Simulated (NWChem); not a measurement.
System: AlH₅O₄; SMILES of its parts O.[OH][Al]([OH])[OH]

The following NWChem deck was run.

```
start job
memory heap 200 mb stack 900 mb global 1100 mb
geometry units angstroms
  Al     0.159255     0.218979    -0.014019
  O      1.348475    -0.377936    -1.020633
  H      1.894403    -0.259370    -1.779229
  O      0.332071    -0.187951     1.612450
  H      0.734166     0.164897     2.389716
  O     -0.768430     1.568951    -0.311927
  H     -1.076595     2.187177    -0.953206
  O     -1.139442    -1.305310    -0.263819
  H     -1.716408    -1.181279     0.494579
  H     -0.490243    -1.975615    -0.031672
end
basis spherical
  * library def2-svp
end
dft
  xc pbe0
  iterations 150
end
driver
  maxiter 120
end
task dft optimize
task dft freq
```

The level has its own optimisation; frequencies are unscaled. Brackets give each atom's bonded neighbours.

### Question
What results follow from this input? (PBE0/def2-SVP.) Quantities: r Al–O [Al(OOOO)–O(AlHH)] (Å); r H–O [H(O)–O(AlH)] (Å); r H–O [H(O)–O(AlHH)] (Å); highest harmonic frequency (cm⁻¹); lowest (cm⁻¹); zero-point energy (kcal/mol); dipole (D).

### Answer
The r Al–O [Al(OOOO)–O(AlHH)] (Å) is 1.977 and the r H–O [H(O)–O(AlH)] (Å) comes out as 0.957. The r H–O [H(O)–O(AlHH)] (Å) is 0.973 and the highest harmonic frequency (cm⁻¹) is 4004. The lowest (cm⁻¹) comes out as 97 and the zero-point energy (kcal/mol) comes out as 42.2. The dipole (D) is 1.58.
